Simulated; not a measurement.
Reactions of BBrH3N (`NBBr`).

Program: an electronic-structure code. Geometries: PBE0-D4/def2-TZVP. ΔE: electronic, gas phase. CCSD(T)/CBS is the MP2 limit (def2-TZVPP, def2-QZVPP) plus CCSD(T) − MP2 in def2-TZVPP, frozen cores. This one scheme is used for every species. DFT in def2-TZVPP. For Br outer-core shells are correlated without core-valence functions, which leaves a few kJ/mol of doubt a bond. Scalar relativity is left out up to krypton. One conformer a species, not always the lowest.

| reaction | CCSD(T)/CBS(def2) (kJ/mol) |
| --- | --- |
| `NBBr` + `[SiH3]Cl` → `NB[SiH2]Cl` + HBr | ? |
| `NBBr` + `N=CO` → `NB/N=C/O` + HBr | ? |
| `NBBr` + BH₃ → `BBBr` + NH₃ | 138 |
| `NBBr` + `C=C` → `C=CBBr` + NH₃ | 105 |
| `NBBr` + `O[SiH2]F` → `NBO[SiH2]F` + HBr | -34 |
| `NBBr` + `N=CO` → `N=COBN` + HBr | -19 |
| `NBBr` + NH₃ → `NBN` + HBr | -4 |

(1) Fill in the missing values. (An estimate is asked.)

Largest T1 diagnostic: 0.015, for `NB/N=C/O`.

## Answers

(1) The program gave: `NBBr` + `[SiH3]Cl` → `NB[SiH2]Cl` + HBr: +97.8 kJ/mol; `NBBr` + `N=CO` → `NB/N=C/O` + HBr: +17.4 kJ/mol.

Wall times of runs on species here: PBE0-D4/def2-TZVP vibrational analysis (14 runs), 3.5 s to 3 min each. They ran on 2 threads of various AMD EPYC, Arm Neoverse and Intel Xeon processors (where recorded). Some shared hosts; development build.
